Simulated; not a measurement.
Frontier orbitals of C2H7NSi2 (`N=C=C[SiH2][SiH3]`).

```xyz
12

N     0.680    2.864    1.314
C     0.933    1.756    0.884
C     1.087    0.524    0.475
Si    0.073   -0.153   -0.921
Si   -1.277   -1.917   -0.178
H     1.203    3.649    0.937
H     1.816   -0.092    0.991
H    -0.768    0.949   -1.461
H     0.958   -0.648   -2.013
H    -2.250   -1.432    0.836
H    -0.429   -2.971    0.446
H    -2.027   -2.528   -1.310
```

Charge 0, multiplicity 1. All single points use the PBE0-D4/def2-TZVP geometry. It is one conformer, not always the lowest. Basis def2-TZVPP, the Gaussian-basis code of the program.

```
functional  HOMO (eV)  LUMO (eV)
   r2SCAN0      -7.07      -0.25
```

(1) Give HOMO and LUMO (eV) with LDA (SPW92), PBE, revPBE, BLYP, r2SCAN, B97M-V, PBE0, B3LYP, r2SCANh, HSE06 (plane-wave form), BHLYP, CAM-B3LYP, LC-ωPBE, ωB97X-V, ωB97M-V, HF. (An estimate is asked.)

Results:

(1) Computed: 
```csv
functional,HOMO,LUMO
LDA (SPW92),-5.93,-1.60
PBE,-5.81,-1.38
revPBE,-5.75,-1.30
BLYP,-5.66,-1.23
r2SCAN,-6.02,-1.14
B97M-V,-6.13,-1.11
PBE0,-6.93,-0.38
B3LYP,-6.72,-0.59
r2SCANh,-6.44,-0.78
HSE06 (plane-wave form),-6.53,-0.76
BHLYP,-7.94,0.73
CAM-B3LYP,-8.18,0.77
LC-ωPBE,-9.47,1.89
ωB97X-V,-9.13,1.81
ωB97M-V,-9.01,1.61
HF,-9.49,3.02
```

B3LYP here is the variant with VWN-RPA as its local correlation; programs differ in this. LC-ωPBE has ω = 0.4 bohr⁻¹. Positive LUMOs are unbound and depend on the basis.

Wall-clock times of runs on this molecule (12 atoms): PBE0-D4/def2-TZVPP single point, 1.9 s; LC-wPBE/def2-TZVPP single point, 2 s; B97M-V/def2-TZVPP single point, 4.3 s; wB97M-V/def2-TZVPP single point, 6.5 s; PBE0-D4/def2-TZVP relaxation, 38 s; PBE0-D4/def2-TZVP vibrational analysis, 99 s. They ran on 4 threads of Intel Xeon 6975P-C. The hosts were shared, so the times are rough. The program was a development build.
